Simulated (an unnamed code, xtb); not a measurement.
One start, two levels: C2H10OSi2 (intended: SMILES OCC([SiH3])[SiH3]), positions of O1 and Si5 exchanged.

```xyz
15

O     -0.4752    -1.4564     1.1080
C      0.6504     1.0563     0.5675
C      0.3808    -0.2986    -0.0929
Si    -0.6990    -0.1152    -1.6178
Si     1.3970     1.8703    -0.2951
H      1.5241     2.7321     0.1805
H     -0.3120     1.5566     0.8220
H      1.2273     0.9001     1.5069
H      1.3441    -0.7623    -0.3939
H     -1.9873     0.4846    -1.2393
H     -0.9308    -1.4377    -2.2178
H     -0.0256     0.7499    -2.5976
H      0.3731    -1.6456     2.2939
H     -1.7640    -0.8775     1.5158
H     -0.7031    -2.7566     0.4602
```
Charge 0, spin multiplicity 1.

With GFN2-xTB as run in xtb the first stationary point (minimum of the loosely bound pieces) lies 2371.0 kJ/mol below the start; it ends as a complex of C2H8OSi2 + H2 (closest contact O1···H15 2.6 Å), SMILES O[C@@H]([SiH3])C[SiH].[H][H]; point group C1.

### Question
What does PBE0/def2-TZVP, restricted as run in the unnamed code give from the same start?

### Answer
A different structure: the first stationary point (minimum of the loosely bound pieces) lies 1852.6 kJ/mol below the start; it ends as a complex of C2H8Si2 + H2O (closest contact H10···H14 2.7 Å), SMILES O.[SiH]CC[SiH3]; point group C1.
Bonds (Å): O1–H13 0.960, O1–H14 0.960, C2–C3 1.529, C2–Si5 1.895, C2–H7 1.096, C2–H8 1.110, C3–Si4 1.873, C3–H9 1.097, C3–H15 1.094, Si4–H10 1.491, Si4–H11 1.488, Si4–H12 1.494, Si5–H6 1.530; angles (°): H13–O1–H14 104.9, C3–C2–Si5 116.8, C3–C2–H7 112.3, C3–C2–H8 110.8, Si5–C2–H7 112.3, Si5–C2–H8 99.4, H7–C2–H8 103.6, C2–C3–Si4 111.4, C2–C3–H9 110.5, C2–C3–H15 112.4, Si4–C3–H9 107.9, Si4–C3–H15 107.6, H9–C3–H15 106.8, C3–Si4–H10 111.0 (the first ones only); closest contact between the pieces: H10···H14 2.71. Distances between the pieces and their soft modes are only loosely converged.
PBE0: Another start of this set ends 158.7 kJ/mol lower at this level (the intended structure, SMILES OCC([SiH3])[SiH3]; C1). Bonds are judged by distance (1.2 times the sum of covalent radii, 1.32 for bridging hydrogen, 1.5 where pieces are held stiffly; atoms across a flat four-ring of two O, N, S or halogen bridges, and doubly bridged s-block atoms, are not joined).
